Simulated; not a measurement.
Reactions of CH₉NOSi₂, SMILES `N[SiH2][SiH2]CO`.

Calculated with an electronic-structure code (gas phase, PBE0-D4/def2-TZVP geometries, no zero-point term in ΔE). CBS: MP2 limit from def2 TZ/QZ plus the TZ coupled-cluster correction, frozen cores. This one scheme is used for every species. DFT in def2-TZVPP. Elements past krypton have def2 core potentials. For As, Br, Sb outer-core shells are correlated without core-valence functions, which leaves a few kJ/mol of doubt a bond. Scalar relativity is left out up to krypton. One conformer a species, not always the lowest.

```json
{"reaction": "`N[SiH2][SiH2]CO` + H₂ → `OC[SiH2][SiH3]` + NH₃", "ωB97M-V (kJ/mol)": "14", "ωB97X-V (kJ/mol)": "13"}
{"reaction": "`N[SiH2][SiH2]CO` + NH₃ → `N[SiH2]CO` + `N[SiH3]`", "ωB97M-V (kJ/mol)": "-66", "ωB97X-V (kJ/mol)": "-60"}
{"reaction": "`N[SiH2][SiH2]CO` + NH₃ → `N[SiH2][SiH2]N` + CH₃OH", "ωB97M-V (kJ/mol)": "-60", "ωB97X-V (kJ/mol)": "-61"}
{"reaction": "`N[SiH2][SiH2]CO` + `[CH3][SbH][SiH3]` → `N[SiH2][SiH2][SiH3]` + `[CH3][SbH][CH2]O`", "ωB97M-V (kJ/mol)": "37", "ωB97X-V (kJ/mol)": "33"}
{"reaction": "`N[SiH2][SiH2]CO` + `N[SiH2]F` → `OCN[SiH2]F` + `N[SiH2][SiH3]`", "ωB97M-V (kJ/mol)": "16", "ωB97X-V (kJ/mol)": "12"}
{"reaction": "`N[SiH2][SiH2]CO` + `[AsH3]` → `OC[SiH2][AsH2]` + `N[SiH3]`", "ωB97M-V (kJ/mol)": "-42", "ωB97X-V (kJ/mol)": "-38"}
{"reaction": "`N[SiH2][SiH2]CO` + HBr → `OC[SiH2]Br` + `N[SiH3]`", "ωB97M-V (kJ/mol)": "-113", "ωB97X-V (kJ/mol)": "-107"}
{"reaction": "`N[SiH2][SiH2]CO` + `OC(F)F` → `OC[SiH2]F` + `N[SiH2]C(O)F`", "ωB97M-V (kJ/mol)": "-146", "ωB97X-V (kJ/mol)": "-137"}
{"reaction": "`N[SiH2][SiH2]CO` + `CC(N)F` → `N[SiH2]CO` + `CC(F)[SiH2]N`", "ωB97M-V (kJ/mol)": "-71", "ωB97X-V (kJ/mol)": "-62"}
{"reaction": "`N[SiH2][SiH2]CO` + `C=C(F)Br` → `C=C(F)[SiH2]N` + `OC[SiH2]Br`", "ωB97M-V (kJ/mol)": "-177", "ωB97X-V (kJ/mol)": "-169"}
```

(1) Give the CCSD(T)/CBS values in the same order. (Estimate.)

Largest T1 diagnostic: 0.013, for `[CH3][SbH][SiH3]`.

Answers

(1) The program gave: 14, -59, -60, 32, 17, -42, -110, -149, -68, -176 kJ/mol.

Wall-clock times of runs on species here (2 to 14 atoms): PBE0-D4/def2-TZVPP single point (25 runs), 0.05 to 7.5 s each on 2 to 4 threads; wB97X-V/def2-TZVPP single point (25 runs), 0.15 to 15 s each on 2 to 4 threads; PBE0-D4/def2-TZVP relaxation (25 runs), 0.15 to 52 s each on 2 to 4 threads; CCSD(T)/def2-TZVPP single point (25 runs), 0.1 s to 7.9 min each on 2 to 4 threads, plus one NVIDIA H100 GPU for 2 of the runs. They ran on various AMD EPYC, Arm Neoverse and Intel Xeon processors (where recorded). Some hosts and some GPUs were shared, and the program was a development build.
